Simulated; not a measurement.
Problem. The table gives one normalised radial function P(r) = r R(r) (large component) of Th25+ in [Kr] 4d10 4f14 5s2 5p3 (r in bohr). Calculated with a radial shooting solver on a logarithmic mesh with Libxc functionals: Dirac Kohn-Sham, exchange-only PBE, spin-unpolarised, spherical densities, finite nucleus; open shells fill j = l - 1/2 first; Fermi nuclear charge, rms radius 5.7848 fm.

| r | P |
|---|---|
| 0.001395 | 0.0003 |
| 0.001816 | 0.0005 |
| 0.002365 | 0.0009 |
| 0.003079 | 0.0017 |
| 0.004009 | 0.0032 |
| 0.005221 | 0.0059 |
| 0.006798 | 0.0110 |
| 0.008852 | 0.0205 |
| 0.01153 | 0.0383 |
| 0.01501 | 0.0706 |
| 0.01954 | 0.1273 |
| 0.02545 | 0.2226 |
| 0.03314 | 0.3721 |
| 0.04315 | 0.5839 |
| 0.05618 | 0.8395 |
| 0.07316 | 1.0657 |
| 0.09526 | 1.1184 |
| 0.124 | 0.8195 |
| 0.1602 | 0.1145 |
| 0.2086 | -0.8694 |
| 0.2717 | -1.6701 |
| 0.3538 | -1.8568 |
| 0.4606 | -1.4113 |
| 0.5998 | -0.7375 |
| 0.781 | -0.2501 |
| 1.017 | -0.0495 |
| 1.324 | -0.0049 |
| 1.724 | -0.0002 |
| 2.245 | 0.0000 |

Which n and l does it have? It may be an empty orbital.

Solution. n = 4, l = 2: the number of nodes gives n - l - 1 = 1, the rise at small r points to l (for j = l - 1/2 the large component starts outside the nucleus as r^gamma with gamma = sqrt(l^2 - (Z/c)^2) = 1.89 and the r^(l+1) term takes over further out; the orbital of l - 1 with the same j starts with the same power, but with a larger coefficient, and does not steepen), and the extent must fit the shell. The curve is that of 4d3/2; the two j differ most near the nucleus, where j = l - 1/2 has the larger amplitude, and in heavy atoms j = l - 1/2 is also the more compact. 4d3/2: eigenvalue -1281.2 eV, 1 radial node at r = 0.166 bohr, <r> = 0.359 bohr, 90 % of the charge inside 0.532 bohr.

Cost: the run behind this took 0.12 s on one thread (processor not recorded).
